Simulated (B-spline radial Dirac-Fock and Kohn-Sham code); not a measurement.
## Binding energies of Fm⁷⁺

System: the Fm⁷⁺ ion in the configuration 1s2 2s2 2p6 3s2 3p6 3d10 4s2 4p6 4d10 4f14 5s2 5p6 5d10 5f7 6s2 6p6; nuclear rms radius 5.8852 fm (A = 257).

Calculated with a radial B-spline solver, using Dirac-Fock (average of configuration) total-energy differences with a finite nucleus, the Breit interaction including its frequency dependence, and self-energy and vacuum-polarisation corrections. Correlation and solid-state effects are left out. Energies are counted from the vacuum level.

All terms are in eV, carry their sign (relaxation lowers the binding energy) and add up to the binding energy; ⟨r⟩ is the mean radius of the orbital in the initial state.

| subshell | −ε (Koopmans) | relaxation | Breit | QED | binding energy | ⟨r⟩ (bohr) |
| --- | --- | --- | --- | --- | --- | --- |
| 1s | 143143.5 | -110.90 | -645.34 | -346.15 | 142041.1 | 0.012 |
| 2s | 27918.3 | -65.27 | -83.87 | -60.61 | 27708.5 | 0.049 |
| 2p1/2 | 26983.1 | -71.83 | -139.11 | -7.45 | 26764.7 | 0.040 |
| 2p3/2 | 21131.7 | -63.78 | -68.82 | -8.49 | 20990.6 | 0.051 |
| 3s | 7408.7 | -36.43 | -17.21 | -14.17 | 7340.9 | 0.129 |
| 3p1/2 | 6980.4 | -38.29 | -28.86 | -2.17 | 6911.1 | 0.121 |
| 3p3/2 | 5590.7 | -33.87 | -13.33 | -2.36 | 5541.2 | 0.141 |
| 3d3/2 | 4929.7 | -37.95 | -12.32 | 0.92 | 4880.3 | 0.121 |
| 3d5/2 | 4664.6 | -36.57 | -8.17 | 0.29 | 4620.1 | 0.127 |
| 4s | 2108.6 | -16.57 | -4.15 | -3.87 | 2084.0 | 0.279 |
| 4p1/2 | 1908.9 | -16.86 | -7.09 | -0.50 | 1884.5 | 0.276 |
| 4p3/2 | 1527.2 | -14.58 | -2.77 | -0.57 | 1509.3 | 0.314 |
| 4d3/2 | 1213.3 | -15.06 | -2.20 | 0.29 | 1196.3 | 0.307 |
| 4d5/2 | 1145.2 | -14.42 | -1.17 | 0.13 | 1129.7 | 0.318 |
| 4f5/2 | 731.6 | -15.66 | -0.19 | 0.29 | 716.0 | 0.302 |
| 4f7/2 | 712.9 | -15.31 | 0.28 | 0.22 | 698.1 | 0.307 |
| 5s | 587.9 | -6.08 | -0.99 | -1.02 | 579.8 | 0.569 |
| 5p1/2 | 502.9 | -5.84 | -1.66 | -0.10 | 495.3 | 0.586 |
| 5p3/2 | 403.8 | -4.70 | -0.53 | -0.12 | 398.5 | 0.661 |
| 5d3/2 | 275.7 | -4.11 | -0.31 | 0.09 | 271.4 | 0.720 |
| 5d5/2 | 260.4 | -3.81 | -0.09 | 0.05 | 256.5 | 0.745 |
| 5f | 118.4 | -2.38 | 0.15 | 0.06 | 116.2 | 0.945 |
| 6s | 171.0 | -0.98 | -0.22 | -0.24 | 169.6 | 1.188 |
| 6p1/2 | 139.9 | -0.89 | -0.34 | -0.02 | 138.6 | 1.270 |
| 6p3/2 | 118.1 | -0.58 | -0.09 | -0.02 | 117.4 | 1.442 |

For the deepest level, K (1s), the Breit terms make up -0.454 % of the binding energy, QED -0.244 % and orbital relaxation -0.078 %.

Spin-orbit splittings: 2p 5774.1 eV, 3p 1369.9 eV, 3d 260.2 eV, 4p 375.2 eV, 4d 66.64 eV, 4f 17.93 eV, 5p 96.81 eV, 5d 14.82 eV.

Going to the tabulated ground configuration of the next ion removes an electron from O6,7 (5f), computed at 116.2 eV. NIST lists 120 ± 2.1 eV as the ionisation energy of this species (theoretical), +3.81 eV from the computed value. Where a p, d or f shell is open in either ion the computed value averages over both j values and all terms, while the table refers to the lowest levels; that difference holds spin-orbit splitting (largest in heavy or highly charged ions), term energies where several electrons share open shells, and correlation, and it can reach 10 % or more.
